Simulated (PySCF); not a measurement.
Isomers of C6H11FO, one GFN2-xTB conformer each. Single-point energies are computed at PBE0/pcSseg-1 (PySCF, gas phase, no added dispersion term), electronic only.

```tsv
SMILES	GFN2-xTB relative energy (kJ/mol)
CCC(C)(C)C(=O)F	0.0
CCC[C@H](C)C(=O)F	6.5
CC/C=C(/CF)OC	113.1
COC/C(C)=C\CF	124.3
```

Conformers: `[CH3:1][CH2:2][C:3]([CH3:4])([CH3:5])[C:6](=[O:7])[F:8]` with C1–C2–C3–C4 61°, C2–C3–C6–O7 125°; `[CH3:1][CH2:2][CH2:3][C@H:4]([CH3:5])[C:6](=[O:7])[F:8]` with C1–C2–C3–C4 179°, C2–C3–C4–C5 -178°, C3–C4–C6–O7 -124°; `[CH3:1][CH2:2]/[CH:3]=[C:4](/[CH2:5][F:6])[O:7][CH3:8]` with C1–C2–C3–C4 112°, C3–C4–C5–F6 -105°, C3–C4–O7–C8 162°; `[CH3:1][O:2][CH2:3]/[C:4]([CH3:5])=[CH:6]\[CH2:7][F:8]` with C1–O2–C3–C4 71°, O2–C3–C4–C5 55°, C4–C6–C7–F8 55°.

Problem. What does PBE0/pcSseg-1 give for the same structures?

Solution. 
```json
{"SMILES": "CCC(C)(C)C(=O)F", "PBE0/pcSseg-1 E (Eh)": "-409.84837", "PBE0/pcSseg-1 (kJ/mol)": "0.0", "GFN2-xTB (kJ/mol)": "0.0", "point group": "C1"}
{"SMILES": "CCC[C@H](C)C(=O)F", "PBE0/pcSseg-1 E (Eh)": "-409.84673", "PBE0/pcSseg-1 (kJ/mol)": "4.3", "GFN2-xTB (kJ/mol)": "6.5", "point group": "C1"}
{"SMILES": "CC/C=C(/CF)OC", "PBE0/pcSseg-1 E (Eh)": "-409.77901", "PBE0/pcSseg-1 (kJ/mol)": "182.1", "GFN2-xTB (kJ/mol)": "113.1", "point group": "C1"}
{"SMILES": "COC/C(C)=C\\CF", "PBE0/pcSseg-1 E (Eh)": "-409.77415", "PBE0/pcSseg-1 (kJ/mol)": "194.9", "GFN2-xTB (kJ/mol)": "124.3", "point group": "C1"}
```

Both levels put the same isomer lowest; measured from each level's own lowest isomer, the values differ by up to 70.6 kJ/mol (COC/C(C)=C\CF: 124.3 against 194.9). As drawn, the lowest has a C=O bond and a quaternary carbon, which the highest lacks; the highest has a C=C bond outside aromatic rings, which the lowest lacks. Neighbours about 10 kJ/mol apart or less (CCC(C)(C)C(=O)F and CCC[C@H](C)C(=O)F) can change places with a better method, another conformer or zero-point energy.

Problem. Which frontier levels, dipoles and rotational constants go with these structures?

Solution. 
| SMILES | HOMO (eV, PBE0/pcSseg-1) | LUMO (eV) | dipole (D) | A, B, C (MHz) |
| --- | --- | --- | --- | --- |
| CCC(C)(C)C(=O)F | -8.68 | -0.29 | 3.13 | 2204, 1840, 1640 |
| CCC[C@H](C)C(=O)F | -8.67 | -0.28 | 3.18 | 2801, 1275, 1080 |
| CC/C=C(/CF)OC | -6.43 | 0.33 | 1.18 | 3363, 1126, 918.4 |
| COC/C(C)=C\CF | -7.36 | -0.24 | 1.87 | 2434, 1612, 1125 |

Timing: 4 timed runs behind this (PBE0/pcSseg-1 NMR shielding; inputs of 19 atoms) took 28 to 38 s of wall time each, on one thread of various Arm Neoverse and Intel Xeon processors. The hosts were shared, so the times are rough.
